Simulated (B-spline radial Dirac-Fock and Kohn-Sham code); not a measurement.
**Diagram lines of Bk²³⁺**

System: the Bk²³⁺ ion, configuration [Xe] 4f14 5d6.

Calculated with a B-spline atomic structure program, using multi-electron Dirac-Fock with separately optimised hole states, Breit and Lamb-shift corrections added in first order. A line energy is the difference of two single-hole energies; the list is a selection of electric-dipole transitions between resolved j subshells. Correlation and solid-state effects are left out.

```csv
line,energy (eV),wavelength (Å)
Kβ2',130317.3,0.095140
Kβ2'',130000.6,0.095372
Kβ1,126571.0,0.097956
Kβ3,125407.1,0.098865
Kα1,112115.7,0.11059
Kα2,107179.5,0.11568
Lγ4,25086.6,0.49422
Lγ3,24033.5,0.51588
Lγ2,23716.8,0.52277
Lγ1,23432.9,0.52910
Lγ5,22634.4,0.54777
Lβ3,20287.1,0.61115
Lβ1,20020.1,0.61930
Lβ4,19123.2,0.64834
Lβ7,19084.4,0.64966
Lβ2,18554.0,0.66823
Lβ15,18496.6,0.67031
Lη,17821.7,0.69569
Lβ6,17698.2,0.70055
Lα1,15309.9,0.80983
Lα2,15083.9,0.82196
Lℓ,12885.4,0.96220
Mγ,4098.8,3.0249
Mβ,3858.9,3.2129
Mα1,3648.2,3.3985
Mα2,3633.0,3.4127
Mζ1,2891.7,4.2876
Mζ2,2801.0,4.4264
```
